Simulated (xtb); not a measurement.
F$_{3}$S, charge -1, singlet, from a rough starting geometry (a state made from the parent by changing its charge).

Here is a job for xtb.
```
$ xtb mol.xyz --gfn 2 --chrg -1 --opt vtight --json

# file mol.xyz
4

F      1.75180900    -0.55807236     0.10945645
S      0.26687596     0.39240015     0.09811809
F     -1.37556853     1.26702575    -0.01639744
F     -0.64345161    -1.02501721    -0.15530634
```

Question: What does this run give for the HOMO-LUMO gap, total energy at the end of the optimisation?

Answer: 
```
Item                                               Value
-------------------------------------------  -----------
HOMO-LUMO gap                                    3.09 eV
total energy at the end of the optimisation  -17.6996 Eh
```
